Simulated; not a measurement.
All-electron atom: No90+ in [Ne] 3s2 (the NIST ground configuration). All-electron calculation, Dirac Kohn-Sham, BLYP, spin-unpolarised, spherical densities, finite nucleus; Fermi nuclear charge, rms radius 5.9 fm (estimated from 0.836 A^(1/3) + 0.57 fm). Program: a radial shooting solver on a logarithmic mesh with Libxc functionals.

Radial electron density D(r) = 4 pi r^2 rho(r):

```
   r/bohr * D(r) (the largest magnitude, 169, reaches the edge; | marks zero)
0.0004929 |     *
 0.000547 |     *
0.0006069 |      *
0.0006788 |       *
0.0007532 |        *
0.0008358 |          *
0.0009274 |           *
 0.001029 |             *
 0.001151 |               *
 0.001277 |                *
 0.001417 |                   *
 0.001572 |                     *
 0.001745 |                       *
 0.001936 |                          *
 0.002165 |                             *
 0.002403 |                               *
 0.002666 |                                  *
 0.002958 |                                     *
 0.003283 |                                        *
 0.003672 |                                           *
 0.004074 |                                              *
 0.004521 |                                                *
 0.005016 |                                                  *
 0.005566 |                                                   *
 0.006225 |                                                    *
 0.006908 |                                                     *
 0.007665 |                                                    *
 0.008505 |                                                   *
 0.009437 |                                                  *
  0.01056 |                                               *
  0.01171 |                                             *
    0.013 |                                           *
  0.01442 |                                          *
    0.016 |                                         *
  0.01775 |                                         *
  0.01986 |                                          *
  0.02204 |                                            *
  0.02445 |                                               *
  0.02713 |                                                  *
   0.0301 |                                                    *
  0.03367 |                                                      *
  0.03736 |                                                      *
  0.04146 |                                                    *
    0.046 |                                               *
  0.05104 |                                         *
  0.05709 |                                 *
  0.06335 |                          *
  0.07029 |                    *
  0.07799 |               *
  0.08654 |            *
   0.0968 |          *
   0.1074 |        *
   0.1192 |       *
   0.1322 |     *
   0.1467 |    *
   0.1628 |  *
   0.1821 | *
   0.2021 |*
   0.2242 *
   0.2488 *
   0.2761 *
   0.3088 *
   0.3426 *
   0.3802 *
```

D(r) has 2 maxima, at r = 0.00685, 0.0350 bohr, and minima at 0.0169 bohr, inside which lie 2.21 electrons.

Run time: the calculation behind this took 0.04 s on one thread (processor not recorded).
